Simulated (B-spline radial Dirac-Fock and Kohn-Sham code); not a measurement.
# Core and valence levels of Md⁶⁹⁺

System: mendelevium as Md⁶⁹⁺, 1s2 2s2 2p6 3s2 3p6 3d10 4s2 4p2; nuclear rms radius 5.8921 fm (A = 258).

Method: Dirac-Fock ΔSCF + Breit + QED. Computed with a B-spline atomic structure program. Correlation and solid-state effects are left out. Energies are counted from the vacuum level.

All terms are in eV, carry their sign (relaxation lowers the binding energy) and add up to the binding energy; ⟨r⟩ is the mean radius of the orbital in the initial state.

```
subshell  −ε (Koopmans)  relaxation    Gaunt  retardation      QED  binding energy  ⟨r⟩ (bohr)
       K       151297.0      -66.68  -740.06        71.50  -359.23        150202.5       0.012
      L1        33169.9      -24.25   -97.10         8.01   -63.72         32992.9       0.049
      L2        32237.3      -30.14  -159.92        13.58    -8.42         32052.4       0.039
      L3        26047.4      -22.90   -96.29        23.99    -9.18         25943.0       0.050
      M1        11838.7       -4.67   -22.80         2.19   -15.50         11797.9       0.125
      M2        11423.2       -5.81   -35.88         2.67    -2.61         11381.6       0.117
      M3         9888.3       -4.06   -21.61         5.59    -2.81          9865.4       0.136
      M4         9278.7       -5.81   -16.62         1.77     0.83          9258.9       0.116
      M5         8983.6       -5.11   -12.21         1.94     0.14          8968.4       0.122
      N1         5778.4       -0.52    -8.12         0.93    -5.31          5765.3       0.249
    N2,3         5248.4       -0.48    -9.11         1.82    -0.97          5239.6       0.270
```

For the deepest level, K (1s), the Breit terms make up -0.445 % of the binding energy, QED -0.239 % and orbital relaxation -0.044 %.

Spin-orbit splittings: 2p 6109.3 eV, 3p 1516.2 eV, 3d 290.5 eV.

Going to the tabulated ground configuration of the next ion removes an electron from N2,3 (4p), computed at 5239.6 eV. NIST lists 5580 ± 50 eV as the ionisation energy of this species (theoretical), +340.37 eV from the computed value. Where a p, d or f shell is open in either ion the computed value averages over both j values and all terms, while the table refers to the lowest levels; that difference holds spin-orbit splitting (largest in heavy or highly charged ions), term energies where several electrons share open shells, and correlation, and it can reach 10 % or more.
